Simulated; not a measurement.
Values are calculated unless marked as measured or tabulated.
Initial-state core-level shifts of the einsteinium ion Es2+ when its valence configuration changes from [Rn] 5f11. Level of theory: Dirac Kohn-Sham, PBEsol, spin-unpolarised, spherical densities, finite nucleus; open shells fill j = l - 1/2 first; Fermi nuclear charge, rms radius 5.85 fm (estimated from 0.836 A^(1/3) + 0.57 fm) (a radial shooting solver on a logarithmic mesh with Libxc functionals). Shifts are changes of the shell-averaged eigenvalues in eV (positive: less bound); the change of the density at the nucleus, which sets a Mossbauer isomer shift, is in e/bohr^3, on a base of 1.119e+07.

valence,2s,3d,4s,6p,density at nucleus
5f9 7p2,-16.628,-17.286,-17.239,-11.040,+509
5f10 7s1,-6.954,-7.254,-7.244,-4.510,+601
5f7 6d2 7p2,-28.777,-30.411,-30.235,-16.473,+955
5f8 7s1 7p2,-24.861,-25.940,-25.811,-15.678,+1305
5f7 6d4,-22.311,-23.994,-23.864,-10.798,+762
5f10.5 7p0.5,-3.903,-4.043,-4.043,-2.746,+108
5f9 7s1 7p1,-15.642,-16.301,-16.251,-10.114,+925
5f10 7p1,-7.993,-8.290,-8.282,-5.513,+228
5f8 6d1 7s1 7p1,-21.610,-22.726,-22.624,-12.881,+1169

Time and hardware: 10 timed runs behind this took 0.2 to 0.23 s of wall time each (median 0.22 s), on one thread (processor not recorded).
